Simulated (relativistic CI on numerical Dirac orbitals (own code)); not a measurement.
**Radial parameters of No34+**

Method of calculation: Dirac-Coulomb-Breit CI, separate exchange-only KLI orbitals for each configuration, model QED (radiative potential, 1s self-energy scaled to tabulated hydrogen-like ionisation energies), unscaled Slater integrals (own radial code, finite nucleus).

Slater integrals F^k, G^k are unscaled and averaged over j, outside the closed core [Kr] 4d10 4f14; ζ comes from projecting the Hamiltonian with its Breit term on Σ l·s of the shell.

- 5s2 5p5 5d: ζ(5p) = 727510, F^2(5p,5d) = 175830, G^1(5p,5d) = 217490, G^3(5p,5d) = 139310, ζ(5d) = 75547 cm⁻¹; <r>(5p) = 0.5612, <r^2>(5p) = 0.3529, <r>(5d) = 0.6071, <r^2>(5d) = 0.4145 (bohr units).
- 5s2 5p5 5f: ζ(5p) = 728620, F^2(5p,5f) = 166140, G^2(5p,5f) = 154140, G^4(5p,5f) = 108120, ζ(5f) = 13377 cm⁻¹; <r>(5p) = 0.5612, <r^2>(5p) = 0.3529, <r>(5f) = 0.642, <r^2>(5f) = 0.4674 (bohr units).
- 5s 5p6 5d: G^2(5s,5d) = 160990, ζ(5d) = 75484 cm⁻¹; <r>(5s) = 0.5148, <r^2>(5s) = 0.2957, <r>(5d) = 0.607, <r^2>(5d) = 0.4143 (bohr units).

Averages of the first 10 configurations, taken without configuration mixing, which lowers the lowest level and can move excited configurations by several eV; other configurations of the list can lie among them:

```json
{"Configuration": "5s2 5p6", "Parity": "even", "States": "1", "Average energy above the lowest level (eV)": "0.1"}
{"Configuration": "5s2 5p5 5d", "Parity": "odd", "States": "60", "Average energy above the lowest level (eV)": "194.4"}
{"Configuration": "5s2 5p5 5f", "Parity": "even", "States": "84", "Average energy above the lowest level (eV)": "379.0"}
{"Configuration": "5s 5p6 5d", "Parity": "even", "States": "20", "Average energy above the lowest level (eV)": "382.7"}
{"Configuration": "5s2 5p5 5g", "Parity": "odd", "States": "108", "Average energy above the lowest level (eV)": "542.1"}
{"Configuration": "5s 5p6 5f", "Parity": "odd", "States": "28", "Average energy above the lowest level (eV)": "567.8"}
{"Configuration": "5s2 5p5 6s", "Parity": "odd", "States": "12", "Average energy above the lowest level (eV)": "422.7"}
{"Configuration": "5s 5p6 5g", "Parity": "even", "States": "36", "Average energy above the lowest level (eV)": "731.0"}
{"Configuration": "5p6 5d2", "Parity": "even", "States": "45", "Average energy above the lowest level (eV)": "769.3"}
{"Configuration": "5p5 5d3", "Parity": "odd", "States": "720", "Average energy above the lowest level (eV)": "961.8"}
```

The calculation behind this took 2.3 s (wall time) on one thread of AMD EPYC 7R43 (Zen 3). The host was shared with other jobs, which can slow a run.
